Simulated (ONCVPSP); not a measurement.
## What the settings do to the ONCV potential of Cm (Z = 96)

Base potential:

curium, optimised norm-conserving Vanderbilt (ONCV), made with ONCVPSP 4.0.1 (PBEsol, fully relativistic). Core [Xe] 4f14 5d10, reference 5f7 6s2 6p6 6d1 7s2. Waves: 6s+7s: rc 2.50 bohr, ncon 4, nbas 8, qcut 4.3 1/bohr, 2 projectors; 6p: rc 2.90 bohr, ncon 5, nbas 10, qcut 4.9 1/bohr, 1 projector; 6d: rc 3.40 bohr, ncon 5, nbas 9, qcut 3.7 1/bohr, 2 projectors, debl 1.7 Ha; 5f: rc 1.10 bohr, ncon 4, nbas 8, qcut 9.8 1/bohr, 2 projectors, debl 0.6 Ha. Local part: polynomial inside 0.80 bohr (lpopt 5, dvloc0 1 Ha). Core correction: none.

Open shells are filled in proportion to 2j + 1.

Cutoffs, loose and tight: the cutoffs (Ha) at which the residual kinetic energy of the hardest occupied pseudo-wave falls to 1 and 0.1 mHa per electron. They do not see the model core or the augmentation charge, which bear on the density cutoff. Test errors are all-electron minus pseudo excitation energies from the reference, over the configurations 5f7 6s2 6p6 6d1 7s1; 5f7 6s2 6p6 6d1 7s0; 5f7 6s2 6p6 6d0 7s0; 5f7 6s2 6p6 6d0 7s2. A dash means not determined; rows that change the core or the reference have their own tests. The largest error is taken over the tests solved by every variant that gives reliable tests at all: 5f7 6s2 6p6 6d0 7s2; 5f7 6s2 6p6 6d1 7s0; 5f7 6s2 6p6 6d1 7s1.

A true bound ghost makes a file unfit for plane-wave use even where its test errors are small: the radial tests pick states by their node count and pass the ghost by.

```json
{"change": "base", "outcome": "generated", "cutoff, loose": "195 Ha", "cutoff, tight": "229 Ha", "bound ghosts": "s, p3/2, d5/2, p1/2, d3/2", "GHOST(+) flags above zero": "s, f7/2", "largest test error (meV)": "-4.8"}
{"change": "p: qcut 2.9", "outcome": "generated", "cutoff, loose": "195 Ha", "cutoff, tight": "229 Ha", "bound ghosts": "s, p3/2, d5/2, p1/2, d3/2", "GHOST(+) flags above zero": "s, f7/2", "largest test error (meV)": "-5.6"}
{"change": "p: qcut 3.6", "outcome": "generated", "cutoff, loose": "195 Ha", "cutoff, tight": "229 Ha", "bound ghosts": "s, p3/2, d5/2, p1/2, d3/2", "GHOST(+) flags above zero": "s, f7/2", "largest test error (meV)": "-4.9"}
{"change": "p: qcut 3.8", "outcome": "generated", "cutoff, loose": "195 Ha", "cutoff, tight": "229 Ha", "bound ghosts": "s, p3/2, d5/2, p1/2, d3/2", "GHOST(+) flags above zero": "s, f7/2", "largest test error (meV)": "-4.8"}
{"change": "p: qcut 4.4", "outcome": "generated", "cutoff, loose": "195 Ha", "cutoff, tight": "229 Ha", "bound ghosts": "s, p3/2, d5/2, p1/2, d3/2", "GHOST(+) flags above zero": "s, f7/2", "largest test error (meV)": "-4.8"}
{"change": "p: qcut 5.3", "outcome": "generated", "cutoff, loose": "195 Ha", "cutoff, tight": "229 Ha", "bound ghosts": "s, p3/2, d5/2, p1/2, d3/2", "GHOST(+) flags above zero": "s, f7/2", "largest test error (meV)": "-4.7"}
{"change": "p: qcut 5.8", "outcome": "generated", "cutoff, loose": "195 Ha", "cutoff, tight": "229 Ha", "bound ghosts": "s, p3/2, d5/2, p1/2, d3/2", "GHOST(+) flags above zero": "s, f7/2", "largest test error (meV)": "-4.7"}
{"change": "p: qcut 6.3", "outcome": "generated", "cutoff, loose": "195 Ha", "cutoff, tight": "229 Ha", "bound ghosts": "s, p3/2, d5/2, p1/2, d3/2", "GHOST(+) flags above zero": "s, f7/2", "largest test error (meV)": "-4.7"}
{"change": "p: qcut 7", "outcome": "generated", "cutoff, loose": "195 Ha", "cutoff, tight": "229 Ha", "bound ghosts": "s, p3/2, d5/2, p1/2, d3/2", "GHOST(+) flags above zero": "s, f7/2", "largest test error (meV)": "-4.5"}
{"change": "p: qcut 7.3", "outcome": "generated", "cutoff, loose": "195 Ha", "cutoff, tight": "229 Ha", "bound ghosts": "s, p3/2, d5/2, p1/2, d3/2", "GHOST(+) flags above zero": "s, f7/2", "largest test error (meV)": "-4.3"}
```

Reading the sweep of the qcut of the p channel (base included, trends over the rows without a ghost): Bound ghosts are found at 2.9, 3.6, 3.8, 4.4, 4.9, 5.3, 5.8, 6.3, 7, 7.3 1/bohr. Every judged row has one, so this setting neither creates nor removes them.

Run times: 10 timed runs behind this took 9.7 to 10 s of wall time each (median 10 s), on one thread (processor not recorded).
